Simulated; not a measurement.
`C[N]=[Ta]([NH2])([NH2])[NH2]` + `[SiH3]S` → `CS[SiH3]` + `[NH]=[Ta]([NH2])([NH2])[NH2]`  (substitution at a C–N bond)

Computed with an electronic-structure code on PBE0-D4/def2-TZVP structures; ΔE is electronic, products minus reactants. CCSD(T)/CBS is the MP2 limit (def2-TZVPP, def2-QZVPP) plus CCSD(T) − MP2 in def2-TZVPP, frozen cores. DFT in def2-TZVPP. Elements past krypton have def2 core potentials. For Ta outer-core shells are correlated without core-valence functions, which leaves a few kJ/mol of doubt a bond. One conformer a species, not always the lowest.

`C[N]=[Ta]([NH2])([NH2])[NH2]`:

```xyz
15

C     0.559   -2.105    1.373
N     0.251   -0.947    0.618
Ta   -0.133    0.501   -0.327
N     0.994    0.479   -1.983
N    -2.081    0.442   -0.789
N     0.284    2.105    0.798
H     1.278   -1.884    2.172
H    -0.337   -2.526    1.846
H     0.997   -2.890    0.744
H     0.739    0.939   -2.845
H     1.790   -0.118   -2.143
H    -2.681   -0.363   -0.700
H    -2.642    1.260   -0.976
H     0.463    2.096    1.790
H     0.520    3.012    0.423
```

`[SiH3]S`:

Cartesian coordinates in Å:
```
Si -0.393 0.324 0.137
S 1.205 -1.062 0.437
H 0.078 1.567 -0.525
H -0.889 0.634 1.499
H -1.485 -0.267 -0.678
H 1.484 -1.195 -0.870
```

`CS[SiH3]`:

```xyz
9

C     0.872   -1.238    0.169
S     1.088    0.529    0.528
Si   -0.799    1.242   -0.138
H     0.043   -1.656    0.738
H     1.793   -1.735    0.471
H     0.715   -1.405   -0.897
H    -0.797    2.708    0.090
H    -1.910    0.607    0.621
H    -1.004    0.948   -1.582
```

`[NH]=[Ta]([NH2])([NH2])[NH2]`:

```xyz
12

N     0.221    0.099    1.941
Ta    0.021    0.009    0.182
N    -1.697   -0.928   -0.226
N     1.557   -1.008   -0.592
N    -0.017    1.866   -0.557
H     0.333    0.150    2.938
H    -1.867   -1.454   -1.071
H    -2.430   -1.112    0.441
H     1.906   -0.878   -1.531
H     2.209   -1.567   -0.063
H    -0.493    2.127   -1.408
H     0.257    2.696   -0.055
```

```
             level  ΔE (kcal/mol)
           ωB97X-V           -1.6
    MP2/def2-TZVPP            0.3
SCS-MP2/def2-QZVPP           -0.4
     MP2/CBS(def2)           -0.9
```

Task: What does CCSD(T)/CBS give? (An estimate is asked.)

Result: The calculation gave: -1.5 kcal/mol. The listed levels differ from it by -0.1, 1.8, 1.1, 0.6 kcal/mol.

Largest T1 diagnostic among the species: 0.018.

CCSD(T)/CBS has its own doubt, a few kJ/mol and more with outer-core shells, so smaller differences from it don't rank the levels.

Wall-clock times of runs on species here (6 to 15 atoms): PBE0-D4/def2-TZVPP single point (4 runs), 1.2 to 12 s each on 2 to 4 threads, plus one NVIDIA H100 GPU for 2 of the runs; MP2/def2-QZVPP single point (4 runs), 5.5 to 12 s each on 2 to 4 threads, plus one NVIDIA H100 GPU for 2 of the runs; CCSD(T)/def2-TZVPP single point (4 runs), 8 to 21 s each on 2 to 4 threads, plus one NVIDIA H100 GPU for 2 of the runs; PBE0-D4/def2-TZVP vibrational analysis (3 runs), 28 s to 2.3 min each on 2 to 4 threads, plus one NVIDIA H100 GPU for one of the runs. They ran on AMD EPYC 7R13 or Arm Neoverse V2 (where recorded). Some hosts and some GPUs were shared, so the times are rough. The program was a development build.
